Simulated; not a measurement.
Consider the redistribution: `C[SiH2]BBr` + `FB(Cl)CCl` → `C[SiH2]BCCl` + `FB(Cl)Br`.

Computed with an electronic-structure code on PBE0-D4/def2-TZVP structures; ΔE is electronic, products minus reactants. CCSD(T)/CBS adds triple-zeta CCSD(T) − MP2 to the extrapolated MP2 energy (def2 sets, frozen cores). For Br outer-core shells are correlated without core-valence functions, which leaves a few kJ/mol of doubt a bond. Scalar relativity is left out up to krypton. Each species was taken in one conformer, which may not be the lowest. Close contacts that the SMILES don't draw, and that count in the energies: Cl···B 2.17 Å in `C[SiH2]BCCl`.

| species | HF/def2-TZVPP energy (Eh) |
| --- | --- |
| `C[SiH2]BBr` | -2927.45149 |
| `FB(Cl)CCl` | -1082.35899 |
| `C[SiH2]BCCl` | -853.55052 |
| `FB(Cl)Br` | -3156.24536 |

Question: Work out ΔE.

Answer: ΔE = (-853.55052) + (-3156.24536) − (-2927.45149) − (-1082.35899) = 0.01460 Eh = +38.3 kJ/mol. CCSD(T)/CBS gives +13.7 kJ/mol.

Largest T1 diagnostic among the species: 0.011.

In def2-TZVPP, CCSD(T) changes the Hartree–Fock value by −24.3 kJ/mol (the triples alone add −4.6 kJ/mol) and MP2 changes it by −31.1 kJ/mol. The D4 term adds −4.4 kJ/mol with B3LYP and −2.3 kJ/mol with PBE0; it sums over pairs of atoms, weighted by their polarisabilities, and B3LYP, whose exchange is more repulsive, gets the larger term.

B3LYP here is the variant with VWN-RPA as its local correlation; programs differ in this.

Wall-clock times of runs on species here (4 to 13 atoms): PBE0-D4/def2-TZVPP single point (4 runs), 2.5 to 8.1 s each on 2 to 4 threads; PBE0-D4/def2-TZVP vibrational analysis (2 runs), 73 s to 2.5 min each on 2 threads. They ran on Arm Neoverse V1 or Intel Xeon at 2.6 GHz (where recorded). Some hosts were shared, and the program was a development build.
